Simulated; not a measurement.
Neutral bohrium, configuration [Rn] 5f14 6d4 7s2 7p1 (not the ground configuration). All-electron calculation, scalar-relativistic Kohn-Sham, LDA (Slater exchange, Perdew-Wang correlation), spin-unpolarised, spherical densities, finite nucleus; Fermi nuclear charge, rms radius 5.97 fm (estimated from 0.836 A^(1/3) + 0.57 fm). Program: a radial shooting solver on a logarithmic mesh with Libxc functionals.

Local quantities along the radius. ELF = 1/(1 + alpha^2) is the electron localisation function; alpha = (tau - tau_W)/tau_unif compares the Pauli kinetic energy density with that of the uniform gas; 4 pi r^2 rho is in e/bohr. tau is taken from the large components.

r (bohr)	ELF	alpha	4 pi r^2 rho
0.0006515	1.000	0.01403	32.03
0.0009044	1.000	0.01733	46.13
0.001256	1.000	0.02234	64.78
0.001757	0.999	0.03071	88.65
0.002439	0.998	0.04513	115.2
0.003386	0.995	0.07298	141.1
0.0047	0.983	0.1332	159.7
0.006524	0.928	0.2788	164.1
0.009057	0.710	0.6396	153.0
0.01257	0.389	1.253	140.3
0.01759	0.379	1.280	152.2
0.02442	0.644	0.7438	194.4
0.0339	0.748	0.5797	220.8
0.04707	0.514	0.9716	192.3
0.06534	0.370	1.305	178.1
0.0907	0.664	0.7111	216.4
0.1259	0.557	0.8927	183.6
0.1762	0.374	1.292	147.4
0.2446	0.703	0.6503	164.8
0.3395	0.430	1.152	92.94
0.4713	0.454	1.097	64.63
0.6543	0.621	0.7809	57.51
0.9083	0.467	1.069	31.89
1.261	0.498	1.004	16.06
1.764	0.367	1.314	6.643
2.449	0.340	1.393	2.926
3.4	0.374	1.294	1.251
4.72	0.177	2.157	0.3914
6.552	0.060	3.943	0.09257
9.096	0.014	8.523	0.01382
12.63	0.001	39.32	0.0008503

On this mesh the ELF has minima near r = 0.015, 0.056, 0.15, 0.40, 2.1 bohr, which separate the shells, and maxima near 0.034 (0.75), 0.11 (0.69), 0.24 (0.70), 0.56 (0.63), 1.3 (0.50), 2.9 (0.38).

Timing: the run behind this took 0.2 s of wall time on one thread (processor not recorded).
